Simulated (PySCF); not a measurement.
Isomers of C7H8O2, mass 124.052 u with the commonest isotopes. Theory: PySCF, PBE0-D3(BJ)/def2-SVP geometry optimisation, gas phase. One conformer each, none proved a minimum here; rigid rotors.

Task: Order these by rotational constant C, smallest first.
A. `[CH3:1][O:2][C:3](=[O:4])[CH:5]1[CH:6]=[CH:7][CH:8]=[CH:9]1` with C1–O2–C3–O4 -1°, O2–C3–C5–C6 -54°
B. 2,6-dimethyl-4-pyrone, `Cc1cc(cc(o1)C)=O`
C. `[CH2:1]=[CH:2]/[CH:3]=[CH:4]/[CH:5]=[CH:6]/[O:7][CH:8]=[O:9]` with C1–C2–C3–C4 180°, C3–C4–C5–C6 180°, C5–C6–O7–C8 180°, C6–O7–C8–O9 0°
D. `[OH:1][CH2:2][c:3]1[cH:4][cH:5][cH:6][c:7]([OH:8])[cH:9]1` with H–O1–C2–C3 -57°, O1–C2–C3–C4 -27°, C6–C7–O8–H 0° (3-hydroxybenzyl alcohol)

Result: C (432.2 MHz), D (842.7 MHz), A (921.7 MHz), B (946.9 MHz).

Task: Order these by out-of-plane moment Σ m c² = (Ia + Ib − Ic)/2, largest first.
A. `[CH3:1][O:2][C:3](=[O:4])[CH:5]1[CH:6]=[CH:7][CH:8]=[CH:9]1` with C1–O2–C3–O4 -1°, O2–C3–C5–C6 -54°
B. `[OH:1][CH2:2][c:3]1[cH:4][cH:5][cH:6][c:7]([OH:8])[cH:9]1` with H–O1–C2–C3 -57°, O1–C2–C3–C4 -27°, C6–C7–O8–H 0°
C. `[CH2:1]=[CH:2][C:3]1=[CH:4][C@@H:5]1[O:6][C:7]([CH3:8])=[O:9]` with C1–C2–C3–C4 179°, C4–C5–O6–C7 -150°, C5–O6–C7–C8 -177°
D. `Cc1cc(=O)cc(C)o1` (2,6-dimethyl-4-pyrone)
E. `[CH2:1]=[CH:2]/[CH:3]=[CH:4]/[CH:5]=[CH:6]/[O:7][CH:8]=[O:9]` with C1–C2–C3–C4 180°, C3–C4–C5–C6 180°, C5–C6–O7–C8 180°, C6–O7–C8–O9 0°
F. `[CH3:1][O:2][c:3]1[cH:4][cH:5][c:6]([OH:7])[cH:8][cH:9]1` with C1–O2–C3–C4 180°, C5–C6–O7–H 180°

Result: C (27.46 u·Å²), A (18.59 u·Å²), B (5.56 u·Å²), D (3.17 u·Å²), F (1.62 u·Å²), E (0.00 u·Å²).

Task: Order these by rotational constant B, largest first.
A. `[OH:1][CH2:2][c:3]1[cH:4][cH:5][cH:6][c:7]([OH:8])[cH:9]1` with H–O1–C2–C3 -57°, O1–C2–C3–C4 -27°, C6–C7–O8–H 0° (3-hydroxybenzyl alcohol)
B. `[CH2:1]=[CH:2]/[CH:3]=[CH:4]/[CH:5]=[CH:6]/[O:7][CH:8]=[O:9]` with C1–C2–C3–C4 180°, C3–C4–C5–C6 180°, C5–C6–O7–C8 180°, C6–O7–C8–O9 0°
C. `[CH3:1][O:2][c:3]1[cH:4][cH:5][c:6]([OH:7])[cH:8][cH:9]1` with C1–O2–C3–C4 180°, C5–C6–O7–H 180°
D. `[CH2:1]=[CH:2][C:3]1=[CH:4][C@@H:5]1[O:6][C:7]([CH3:8])=[O:9]` with C1–C2–C3–C4 179°, C4–C5–O6–C7 -150°, C5–O6–C7–C8 -177°
E. `CC1=CC(=O)C=C(C)O1` (2,6-dimethyl-4-pyrone)

Result: E (1778 MHz), D (1228 MHz), A (1078 MHz), C (993.8 MHz), B (450.0 MHz).

| SMILES | point group | Ia (u·Å²) | Ib (u·Å²) | Ic (u·Å²) | κ | μa (D) | μb (D) | μc (D) |
| --- | --- | --- | --- | --- | --- | --- | --- | --- |
| C=C/C=C/C=C/OC=O | Cs | 46.31 | 1123.12 | 1169.42 | -1.00 | 0.68 | 1.25 | 0.00 |
| OCc1cccc(O)c1 | C1 | 141.96 | 468.83 | 599.68 | -0.83 | 1.96 | 0.63 | 0.90 |
| COC(=O)C1C=CC=C1 | C1 | 122.80 | 462.72 | 548.33 | -0.89 | 0.54 | 1.53 | 0.67 |
| C=CC1=C[C@@H]1OC(C)=O | C1 | 188.66 | 411.49 | 545.22 | -0.66 | 0.43 | 1.04 | 1.06 |
| COc1ccc(O)cc1 | Cs | 102.88 | 508.52 | 608.17 | -0.92 | 0.64 | 2.40 | 0.00 |
| Cc1cc(=O)cc(C)o1 | C2v | 255.82 | 284.22 | 533.70 | 0.62 | 4.89 | 0.03 | 0.00 |

Timing: 6 timed runs behind this (PBE0-D3(BJ)/def2-SVP geometry optimisation; inputs of 17 atoms) took 51 s to 5.5 min of wall time each (median 1.9 min), on one thread of Arm Neoverse V2 (where recorded). Some hosts were shared with other jobs, which can slow a run.
